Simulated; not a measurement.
Species: At26+. Configuration: [Kr] 4d10 4f13. All-electron calculation, Dirac Kohn-Sham, BLYP, spin-unpolarised, spherical densities, finite nucleus; open shells fill j = l - 1/2 first; Fermi nuclear charge, rms radius 5.5391 fm. Program: a radial shooting solver on a logarithmic mesh with Libxc functionals.

Spin-orbit splittings of the eigenvalues, e(l+1/2) - e(l-1/2), with zeta = 2 splitting/(2l+1) and mean radii in bohr:

shell  occ.  splitting (eV)  zeta (eV)  <r> j=l-1/2  <r> j=l+1/2
2p        6            2603       1735      0.05194      0.06123
3p        6           588.4      392.3       0.1557       0.1725
3d       10           124.0      49.62       0.1494       0.1545
4p        6           151.4      100.9       0.3586       0.3914
4d       10           28.94      11.58       0.3895       0.3993
4f       13           7.317      2.090       0.3889       0.3935

The run behind this took 0.12 s on one thread (processor not recorded).
